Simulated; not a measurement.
The promethium ion Pm4+, 57 electrons, occupied as [Xe] 4f3. Calculated with a radial shooting solver on a logarithmic mesh with Libxc functionals: scalar-relativistic Kohn-Sham, PBE, spin-polarised, spherical densities, finite nucleus; open shells are filled with parallel spins first (spin-orbit coupling, left out, can overturn this in heavy ions); Fermi nuclear charge, rms radius 4.962 fm.

Local quantities along the radius. ELF = 1/(1 + alpha^2) is the electron localisation function; alpha = (tau - tau_W)/tau_unif compares the Pauli kinetic energy density with that of the uniform gas (summed over spins). tau is taken from the large components.

```
   r/bohr * ELF (the largest magnitude, 0.999, reaches the edge; | marks zero)
0.0008225 |                                                      *
 0.001088 |                                                      *
 0.001429 |                                                      *
  0.00189 |                                                      *
 0.002481 |                                                      *
 0.003283 |                                                      *
 0.004309 |                                                      *
 0.005701 |                                                      *
 0.007483 |                                                      *
 0.009901 |                                                     *
    0.013 |                                                    *
   0.0172 |                                               *
  0.02257 |                                  *
  0.02986 |                   *
  0.03951 |                   *
  0.05186 |                                *
  0.06862 |                                        *
  0.09007 |                                  *
   0.1192 |                   *
   0.1564 |                        *
    0.207 |                                       *
   0.2717 |                                   *
   0.3595 |           *
   0.4718 |                           *
   0.6243 |                                        *
   0.8195 |                          *
    1.084 |                *
    1.435 |                                    *
    1.883 |                                        *
    2.491 |                     *
     3.27 | *
    4.327 *
```

On this mesh the ELF has minima near r = 0.034, 0.14, 0.36, 1.1 bohr, which separate the shells, and maxima near 0.069 (0.74), 0.24 (0.75), 0.62 (0.74), 1.6 (0.75).

Run time: the run behind this took 0.31 s (wall time) on one thread (processor not recorded).
